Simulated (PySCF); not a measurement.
# NMR parameters of Au(CO)Me

Au(CO)Me, C2H3AuO, point group C3v.

Cartesian coordinates in Å; atom numbers follow the order of the lines, from 1:
```xyz
7

Au   -0.008    0.012    0.615
C    -0.035    0.053    2.579
O    -0.051    0.082    3.709
C     0.020   -0.030   -1.431
H    -1.004   -0.069   -1.837
H     0.565   -0.915   -1.797
H     0.513    0.867   -1.838
```

GIAO calculations in PySCF 2.14.0 with density-fitted response routines on the PBE0-D3(BJ)/def2-SVP structure: isolated species, scalar relativity only through the core potential, equivalent atoms averaged; basis pcSseg-1 (def2-TZVP on Au).

Task: Give the isotropic shieldings (ppm) with B3LYP, PBE0.

Result: 
```tsv
atoms	environment	B3LYP	PBE0
O3	oxygen bonded to C	-15.9	-16.2
C2	carbon bonded to Au, O	15.0	17.7
C4	carbon bonded to Au, 3 H	184.4	190.3
H5/H6/H7	hydrogen on a carbon bonded to Au	31.31	31.23
HOMO–LUMO gap (eV)	–	5.08	5.50
```

Task: And the chemical shifts, against references computed in the same way?

Result: 
| atoms | nucleus, reference | B3LYP | PBE0 |
| --- | --- | --- | --- |
| O3 | ¹⁷O, H2O | 349.9 | 350.8 |
| C2 | ¹³C, TMS | 164.2 | 166.7 |
| C4 | ¹³C, TMS | -5.2 | -5.9 |
| H5/H6/H7 | ¹H, TMS | 0.08 | 0.03 |

Task: Which part of the shielding of O3 depends on the functional?

Result: Diamagnetic: B3LYP 401, PBE0 400 ppm; paramagnetic: B3LYP -417, PBE0 -417 ppm.

Au is described by an effective core potential, so it has no shielding of its own here; spin–orbit effects on the atoms bonded to it, which can be large, are absent, and the values of these neighbours are rough. Unscaled 17O shifts of doubly bonded oxygen tend to come out too high, by tens of ppm or more. Experimental scales use liquid or dissolved standards, which lie at an offset from isolated H2O (liquid H2O: subtract about 36 ppm).

Wall-clock times with 7 atoms in the input: B3LYP/pcSseg-1 Au:def2-TZVP NMR shielding, 4.6 s; PBE0/pcSseg-1 Au:def2-TZVP NMR shielding, 5 s. They ran on one thread (processor not recorded). Each time covers all that its run computed.
